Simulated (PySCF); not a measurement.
Field gradients from PBE0/pcSseg-1 densities (PySCF, non-relativistic) at GFN2-xTB geometries, isolated species, one conformer each; χzz is the principal value of largest magnitude, with Q(14N) = 0.02044 b, Q(17O) = −0.0256 b. GFN2-xTB bond lengths can be off by several hundredths of an ångström, more for odd bonds, and the gradients follow them. The basis is small and wasn't made for field gradients, so the couplings can be 20 % off.

**Question.** These 14N couplings (χzz in MHz, η) are listed in rising order: (-6.133, 0.17); (-5.125, 0.37); (-4.775, 0.06); (-4.536, 0.05); (-4.235, 0.11); (-2.938, 0.13). Assign them to: N5 (pyridine-type nitrogen) in `[SiH3:1][c:2]1[cH:3][s:4][n:5][n:6]1`; the secondary amine nitrogen of `FCC1=C(F)CNC1`; the nitrile nitrogen of `CC[C@H](C#N)C(F)F`; the amide nitrogen of `O=CN[C@H]1C=C[C@H]1NC=O`; the nitrile nitrogen of `N#CC[Si@@H](Cl)C1=C(Cl)CC1`; the nitrogen bridging silicon atoms of `C[Si@H](F)N([SiH3])[SiH3]`.

**Answer.** -6.133 MHz, η 0.17: the secondary amine nitrogen of `FCC1=C(F)CNC1`; -5.125 MHz, η 0.37: N5 (pyridine-type nitrogen) in `[SiH3:1][c:2]1[cH:3][s:4][n:5][n:6]1`; -4.775 MHz, η 0.06: the nitrile nitrogen of `CC[C@H](C#N)C(F)F`; -4.536 MHz, η 0.05: the nitrile nitrogen of `N#CC[Si@@H](Cl)C1=C(Cl)CC1`; -4.235 MHz, η 0.11: the amide nitrogen of `O=CN[C@H]1C=C[C@H]1NC=O`; -2.938 MHz, η 0.13: the nitrogen bridging silicon atoms of `C[Si@H](F)N([SiH3])[SiH3]`.

**Question.** These 17O couplings (χzz in MHz, η) are listed in rising order: (-11.36, 0.63); (-6.006, 0.29); (7.755, 0.37); (9.749, 0.05). Assign them to: the siloxane oxygen of `C=C1[SiH2]O[SiH2][Si@]1(C)Cl`; the carboxylate oxygen of `Cn1cc(C(=O)[O-])c[n+]1C`; the ether oxygen of `CO/C=P\n1cccc1`; the amide oxygen of `O=CN[C@H]1C=C[C@H]1NC=O`.

**Answer.** -11.36 MHz, η 0.63: the ether oxygen of `CO/C=P\n1cccc1`; -6.006 MHz, η 0.29: the siloxane oxygen of `C=C1[SiH2]O[SiH2][Si@]1(C)Cl`; 7.755 MHz, η 0.37: the carboxylate oxygen of `Cn1cc(C(=O)[O-])c[n+]1C`; 9.749 MHz, η 0.05: the amide oxygen of `O=CN[C@H]1C=C[C@H]1NC=O`.

All sites together:

```tsv
nucleus	site	Vzz (au)	η	χzz (MHz)
14N	N5 (pyridine-type nitrogen) in [SiH3:1][c:2]1[cH:3][s:4][n:5][n:6]1	-1.067	0.37	-5.125
14N	the secondary amine nitrogen of FCC1=C(F)CNC1	-1.277	0.17	-6.133
14N	the nitrile nitrogen of CC[C@H](C#N)C(F)F	-0.994	0.06	-4.775
14N	the amide nitrogen of O=CN[C@H]1C=C[C@H]1NC=O	-0.882	0.11	-4.235
14N	the nitrile nitrogen of N#CC[Si@@H](Cl)C1=C(Cl)CC1	-0.944	0.05	-4.536
14N	the nitrogen bridging silicon atoms of C[Si@H](F)N([SiH3])[SiH3]	-0.612	0.13	-2.938
17O	the siloxane oxygen of C=C1[SiH2]O[SiH2][Si@]1(C)Cl	0.999	0.29	-6.006
17O	the carboxylate oxygen of Cn1cc(C(=O)[O-])c[n+]1C	-1.289	0.37	7.755
17O	the ether oxygen of CO/C=P\n1cccc1	1.888	0.63	-11.36
17O	the amide oxygen of O=CN[C@H]1C=C[C@H]1NC=O	-1.621	0.05	9.749
```

Timing: 9 timed runs behind this (PBE0/pcSseg-1 NMR shielding; inputs of 10 to 18 atoms) needed 16 s to 2.4 min of wall time each (median 52 s), on one thread of various Arm Neoverse and Intel Xeon processors (where recorded). Some hosts were shared with other jobs.
